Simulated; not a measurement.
Basis sets compared for cis-Ti(OMe)2(fmdMe)2 (C8H20N4O2Ti). The state is a singlet with charge 0. Geometry PBE-D4/def2-SVP. The program on 2 threads of AMD EPYC 7R13 on a shared host and a share (18 GiB) of an NVIDIA H100 80GB HBM3; times are rough, and most runs start from earlier orbitals.

```xyz
35

Ti   -0.5787    0.1816   -0.3278
O    -0.0287    1.5612   -1.3566
C     1.0946    2.2101   -1.8541
H     0.9958    3.3145   -1.7359
H     1.2304    2.0047   -2.9425
H     2.0209    1.8936   -1.3196
O    -2.3316    0.2210   -0.7340
C    -3.2037    0.9986   -1.4962
H    -2.6472    1.7831   -2.0625
H    -3.9597    1.5006   -0.8486
H    -3.7586    0.3656   -2.2263
N     1.3646    0.4072    0.8872
C     2.7351    0.0357    1.0673
C     0.6146    0.8452    1.8717
N    -0.6844    0.9800    1.5792
C    -1.6716    1.4402    2.5137
H     2.8799   -1.0626    0.9303
H     3.1221    0.2949    2.0823
H     3.3965    0.5296    0.3197
H     1.0116    1.0679    2.8977
H    -2.1363    2.3990    2.1889
H    -1.2350    1.6066    3.5259
H    -2.4989    0.7041    2.6201
N     0.3573   -1.3131   -1.4935
C     1.1589   -1.4878   -2.6698
C     0.2869   -2.2036   -0.5080
N    -0.4265   -1.8042    0.5292
C    -0.5042   -2.5214    1.7647
H     0.5586   -1.3538   -3.5968
H     1.6194   -2.5021   -2.7101
H     1.9881   -0.7458   -2.7168
H     0.8107   -3.1941   -0.5495
H     0.0001   -1.9616    2.5875
H    -0.0217   -3.5248    1.7004
H    -1.5594   -2.6700    2.0830
```

The 6-31G sets use Cartesian d functions. B3LYP takes the VWN-RPA correlation. Single mean-field runs in def2-TZVP are fitted with def2-universal-jkfit.

Binding counts from free atoms (Ti triplet, O triplet, C triplet, H doublet, N quartet) in the same basis, without a counterpoise term.

```json
{"level": "HF/STO-3G", "functions": "108", "energy (Eh)": "-1513.6718", "HOMO (eV)": "-6.03", "LUMO (eV)": "7.68", "binding per atom (eV)": "3.66", "wall time": "2.1 s"}
{"level": "HF/6-31G", "functions": "195", "energy (Eh)": "-1530.2607", "HOMO (eV)": "-8.21", "LUMO (eV)": "3.31", "binding per atom (eV)": "2.68", "wall time": "2.5 s"}
{"level": "PBE-D4/def2-SVP", "functions": "327", "energy (Eh)": "-1534.3461", "HOMO (eV)": "-4.39", "LUMO (eV)": "-1.89", "binding per atom (eV)": "4.41", "wall time": "3.5 s"}
{"level": "B3LYP-D4/6-31G", "functions": "195", "energy (Eh)": "-1535.7832", "HOMO (eV)": "-5.13", "LUMO (eV)": "-0.98", "binding per atom (eV)": "4.11", "wall time": "4.5 s"}
{"level": "PBE0-D4/def2-SVP", "functions": "327", "energy (Eh)": "-1534.3898", "HOMO (eV)": "-5.57", "LUMO (eV)": "-1.00", "binding per atom (eV)": "4.28", "wall time": "6 s"}
```

Task: Estimate the rows for PBE-D4/def2-TZVP, B3LYP-D4/def2-TZVP, PBE0-D4/def2-TZVP.

Result: 
```tsv
level	functions	energy (Eh)	HOMO (eV)	LUMO (eV)	binding per atom (eV)	wall time
PBE-D4/def2-TZVP	599	-1535.2131	-4.57	-2.05	–	4.2 s
B3LYP-D4/def2-TZVP	599	-1536.3125	-5.51	-1.36	4.21	4.7 s
PBE0-D4/def2-TZVP	599	-1535.2477	-5.70	-1.09	4.22	4 s
```
